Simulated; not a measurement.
System: C2H3, charge 1, multiplicity 1. It need not be the lowest isomer of its formula. 
Geometry from a B3LYP-D3(BJ)/def2-TZVP optimisation:
```xyz
5

C     -0.6093    -0.0715    -0.0082
C      0.6086    -0.0774     0.0055
H     -1.6878    -0.0752    -0.0204
H      1.6870    -0.0915     0.0174
H      0.0049     1.0601     0.0193
```
Charge +1, spin multiplicity 1.

Basis-set convergence of Hartree-Fock and CCSD correlation energies (hartree) with the program. Cores are frozen in the correlated levels unless marked. Spin-orbit coupling is left out. No relativistic terms.

| basis | functions | E(HF) | E(corr, CCSD) |
|---|---|---|---|
| def2-SVPD | 64 | -77.02315 | -0.27709 |
| def2-TZVPPD | 125 | -77.11274 | -0.31483 |
| def2-QZVPPD | 225 | -77.11629 | -0.32944 |

Extrapolating the two largest sets (X = 3 and 4) as X^-3: E(corr) = (64·(-0.32944) - 27·(-0.31483))/37 = -0.3401 Eh, an estimate of the basis-set limit. The largest set recovers 96.9 % of it, the smallest 81.5 %.
